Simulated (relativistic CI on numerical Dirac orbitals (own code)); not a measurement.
One change at a time: Cn52+

Base calculation: Dirac-Coulomb-Breit CI, KLI orbitals optimised for each configuration, QED by a radiative potential, unscaled Slater integrals.

CI space (outside the closed core [Kr]): 4d10 4f14, 4d10 4f13 5s, 4d10 4f12 5s2, 4d10 4f13 5p, 4d10 4f12 5s 5p, 4d9 4f14 5s, 4d10 4f13 5d, 4d9 4f13 5s2, 4d10 4f12 5s 5d, 4d10 4f12 5p2, 4d10 4f13 5f, 4d9 4f13 5s 5p, 4d9 4f14 5p, 4d10 4f12 5p 5d, 4d10 4f13 6s, 4d8 4f14 5s2. Levels of other configurations are missing.

The lowest level and the first level of each name with at least 55 % of one term (blank where a level has no safe partner in the second run):

| Level | Base (eV) | Shift (eV) |
| --- | --- | --- |
| 4d10 4f14 1S_0 | 0.000 | 0.000 |
| 4d10 4f13 5s 3F°_4 | 404.729 | -1.632 |
| 4d10 4f13 5s 3F°_2 | 442.579 | -1.633 |
| 4d10 4f13 5p 3D_3 | 518.780 | -1.690 |
| 4d10 4f13 5p 3G_3 | 556.820 | -1.675 |
| 4d10 4f13 5p 3G_5 | 803.044 | -1.637 |
| 4d10 4f13 5p 3F_4 | 807.582 | -1.621 |
| 4d10 4f12 5s2 3H_6 | 821.581 | -1.074 |
| 4d10 4f12 5s2 3F_4 | 823.691 | -1.093 |
| 4d10 4f13 5p 3D_1 | 838.445 | -1.630 |
| 4d10 4f12 5s2 3H_5 | 858.466 | -0.888 |
| 4d10 4f12 5s2 3F_3 | 861.966 | -0.910 |
| 4d10 4f12 5s2 3P_2 | 869.224 | -0.947 |
| 4d10 4f12 5s2 1I_6 | 870.673 | -0.955 |

At this charge energies of transitions that change n are usually good to better than 1 %, and those within a shell (Δn = 0) to a few per cent.

Task: One thing was changed in a second run, which moved the levels as shown. Which?
A. Breit term removed
B. configuration mixing switched off
C. QED terms removed
D. one mean potential for all configurations

Result: D. One mean potential for all configurations. One potential for all configurations removes the relaxation of the orbitals, which moves whole configurations and changes the integrals a little.

LS names give the leading component of a level, which can be under half, so a name can repeat, a term be missing and a line seem to break the LS rules.

Timing: of two timed runs behind this, the shorter took 0.69 s of wall time and the longer 1.4 s, on one thread (processor not recorded).
